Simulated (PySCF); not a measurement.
# Md⁶⁷⁺: ionisation energy

Md⁶⁷⁺ [Ar] 3d10 4s2 4p4 (3P) → Md⁶⁸⁺ [Ar] 3d10 4s2 4p3 (4S), as a difference of total energies. All numbers are calculated (PySCF 2.14, the spin-free X2C one-electron Hamiltonian (Gaussian nucleus), in an uncontracted even-tempered set (17 s from 11 bohr⁻², ratio 2.5; 14 p from 14 bohr⁻², ratio 2.5; 7 d from 26 bohr⁻², ratio 2.5; 4 f from 71 bohr⁻², ratio 2.7; 4 g from 110 bohr⁻², ratio 2.7)). Correlated levels: outer shells: [Ne] frozen; virtual orbitals above 40 to 60 times the deepest correlated orbital energy dropped. The calculations carry no spin-orbit coupling.

```
                method  ionisation energy (eV)
                   UHF                  5022.2
                   LDA                  5026.5
                   PBE                  5025.8
                  PBE0                  5025.4
                r2SCAN                  5024.8
                  MN15                  5034.2
                  BP86                  5026.8
    MP2 (outer shells)                  5023.8
SCS-MP2 (outer shells)                  5023.8
```

Spin-orbit coupling is strong in these open shells (close to jj coupling). The scalar numbers leave it out and a first-order estimate fails, so it can dominate the gap to the real levels.

Breit and QED terms and the two-electron picture change are absent.

For comparison: 4890 ± 40 eV (theoretical estimate listed by NIST; NIST Atomic Spectra Database, ionization energies).
